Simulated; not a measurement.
`[SiH3]OC([SiH3])S` + NH₃ → `NC([SiH3])S` + `O[SiH3]`  (substitution at a C–O bond)

Computed with an electronic-structure code on PBE0-D4/def2-TZVP structures; ΔE is electronic, products minus reactants. CCSD(T)/CBS adds triple-zeta CCSD(T) − MP2 to the extrapolated MP2 energy (def2 sets, frozen cores). This one scheme is used for every species. One conformer a species, not always the lowest.

| species | CCSD(T)/CBS(def2) energy (Eh) |
| --- | --- |
| `[SiH3]OC([SiH3])S` | -1093.98070 |
| NH₃ | -56.50880 |
| `NC([SiH3])S` | -783.80261 |
| `O[SiH3]` | -366.69042 |

(1) Work out ΔE.

Largest T1 diagnostic among the species: 0.012.

Answers

(1) ΔE = (-783.80261) + (-366.69042) − (-1093.98070) − (-56.50880) = -0.00353 Eh = -0.10 eV.

From PBE to PBE0 (25 % exact exchange), in def2-TZVPP and without D4, ΔE moves by −0.04 eV. The D4 term adds +0.08 eV with B3LYP and +0.05 eV with PBE0; it sums over pairs of atoms, weighted by their polarisabilities, and B3LYP, whose exchange is more repulsive, gets the larger term.

B3LYP here is the variant with VWN-RPA as its local correlation; programs differ in this.

Wall-clock times of runs on species here (4 to 13 atoms): PBE0-D4/def2-TZVPP single point (4 runs), 0.46 to 4.5 s each; CCSD(T)/def2-TZVPP single point (4 runs), 1.6 s to 2.8 min each. They ran on 2 to 4 threads of various AMD EPYC, Arm Neoverse and Intel Xeon processors (where recorded). Some hosts were shared with other jobs. The program was a development build.
